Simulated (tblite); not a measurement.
Species: C₆H₁₂N (charge +1).
Atom-mapped SMILES: `[CH2:1]=[CH:2][C@H:3]1[CH2:4][CH2:5][CH2:6][NH2+:7]1` (hydrogens: H8, H9 on C1; H10 on C2; H11 on C3; H12, H13 on C4; H14, H15 on C5; H16, H17 on C6; H18, H19 on N7)
Bond orders are those of one Lewis drawing.

Computed with GFN2-xTB (tblite), gas phase: Langevin dynamics at 400 K from the optimised GFN2-xTB geometry, time step 0.5 fs, friction 0.01 fs⁻¹, 2000 steps.

Start geometry:
```
atom  x, y, z in Å
C1      2.617   -0.161   -0.545
C2      1.748    0.731   -0.108
C3      0.369    0.469    0.421
C4     -0.738    1.169   -0.399
C5     -1.813    0.101   -0.654
C6     -1.494   -0.997    0.352
N7     -0.013   -0.979    0.375
H8      3.579    0.150   -0.911
H9      2.453   -1.227   -0.558
H10     1.999    1.782   -0.114
H11     0.318    0.791    1.466
H12    -1.141    2.012    0.157
H13    -0.342    1.553   -1.338
H14    -2.817    0.491   -0.519
H15    -1.739   -0.285   -1.671
H16    -1.876   -1.977    0.066
H17    -1.865   -0.743    1.346
H18     0.395   -1.512    1.148
H19     0.349   -1.361   -0.508
```

The statistics below take the 31 frames saved every 25 fs from 250 to 1000 fs; their kinetic temperature (all 3N coordinates) averages 427 K.

**Question.** How do the bond lengths spread?

**Answer.** 
| bond | start (Å) | mean (Å) | standard deviation (Å) | shortest (Å) | longest (Å) |
| --- | --- | --- | --- | --- | --- |
| C1=C2 | 1.320 | 1.323 | 0.020 | 1.288 | 1.361 |
| C2–C3 | 1.500 | 1.518 | 0.032 | 1.441 | 1.589 |
| C3–C4 | 1.545 | 1.550 | 0.042 | 1.455 | 1.626 |
| C4–C5 | 1.537 | 1.526 | 0.035 | 1.464 | 1.609 |
| C5–C6 | 1.523 | 1.524 | 0.038 | 1.473 | 1.637 |
| C6–N7 | 1.482 | 1.499 | 0.034 | 1.426 | 1.568 |
| C3–N7 | 1.498 | 1.511 | 0.049 | 1.423 | 1.639 |
| C1–H8 | 1.075 | 1.080 | 0.033 | 1.023 | 1.165 |
| C1–H9 | 1.079 | 1.085 | 0.034 | 1.025 | 1.161 |
| C2–H10 | 1.080 | 1.090 | 0.051 | 0.987 | 1.211 |
| C3–H11 | 1.095 | 1.091 | 0.027 | 1.040 | 1.150 |
| C4–H12 | 1.087 | 1.092 | 0.049 | 0.992 | 1.195 |
| C4–H13 | 1.088 | 1.092 | 0.027 | 1.038 | 1.152 |
| C5–H14 | 1.086 | 1.096 | 0.027 | 1.044 | 1.148 |
| C5–H15 | 1.090 | 1.091 | 0.028 | 1.034 | 1.145 |
| C6–H16 | 1.089 | 1.097 | 0.035 | 1.024 | 1.189 |
| C6–H17 | 1.091 | 1.097 | 0.015 | 1.073 | 1.130 |
| N7–H18 | 1.023 | 1.031 | 0.041 | 0.969 | 1.107 |
| N7–H19 | 1.028 | 1.031 | 0.021 | 0.991 | 1.070 |

**Question.** Give the same statistics for bond angles, one of each kind among heavy atoms.

**Answer.** 
| angle | start (°) | mean (°) | standard deviation (°) | smallest (°) | largest (°) |
| --- | --- | --- | --- | --- | --- |
| C1–C2–C3 | 127.1 | 125.4 | 4.8 | 114.4 | 134.2 |
| C2–C3–C4 | 113.1 | 114.1 | 5.0 | 105.3 | 122.8 |
| C2–C3–N7 | 113.1 | 112.5 | 4.7 | 102.9 | 123.2 |
| C4–C3–N7 | 103.9 | 102.3 | 3.4 | 95.9 | 109.0 |
| C3–C4–C5 | 105.9 | 105.1 | 4.0 | 97.7 | 115.7 |
| C4–C5–C6 | 104.2 | 104.9 | 2.7 | 98.4 | 111.9 |
| C5–C6–N7 | 102.2 | 103.3 | 2.8 | 96.6 | 109.3 |
| C3–N7–C6 | 105.5 | 106.1 | 3.3 | 98.4 | 112.7 |

**Question.** How far does each atom move about its mean position (frames aligned on the start, all atoms weighted alike), and what rms force does it feel?

**Answer.** 
| atom | rms displacement (Å) | rms force (eV/Å) |
| --- | --- | --- |
| C1 | 0.21 | 2.28 |
| C2 | 0.16 | 2.67 |
| C3 | 0.11 | 2.12 |
| C4 | 0.24 | 2.30 |
| C5 | 0.21 | 2.01 |
| C6 | 0.11 | 2.25 |
| N7 | 0.12 | 2.16 |
| H8 | 0.35 | 1.32 |
| H9 | 0.48 | 1.28 |
| H10 | 0.44 | 1.66 |
| H11 | 0.24 | 1.03 |
| H12 | 0.55 | 1.69 |
| H13 | 0.59 | 1.04 |
| H14 | 0.54 | 0.97 |
| H15 | 0.56 | 1.08 |
| H16 | 0.31 | 1.19 |
| H17 | 0.29 | 0.77 |
| H18 | 0.26 | 1.58 |
| H19 | 0.23 | 0.92 |

The displacements run from 0.11 to 0.59 Å, the largest at H13.

**Question.** Follow the torsion C1–C2–C3–C4 through every second one of these frames.

**Answer.** 
```
t (fs)  C1–C2–C3–C4 (°)
   250              -84
   300              -71
   350              -52
   400              -46
   450              -62
   500              -41
   550              -73
   600              -75
   650              -83
   700              -81
   750              -81
   800              -73
   850              -82
   900              -69
   950             -103
  1000             -129
```

Largest departure from the start value over all these frames: C1–C2–C3–C4 79° (start -120°).

**Question.** How widely does the potential energy scatter, against a harmonic estimate?

**Answer.** Mean 0.98 eV above the start, standard deviation 0.180 eV, range 0.60 to 1.26 eV. For 51 classical harmonic modes at 400 K the canonical values are 51kT/2 = 0.88 eV and kT·√(51/2) = 0.174 eV.

The run is classical and short, so these are rough statistics of one trajectory.

The cost below is that of the whole dynamics run. The run took 17 s wall on one thread, Arm Neoverse N1 (aarch64), shared host, and the process peaked at 0.18 GiB of memory.
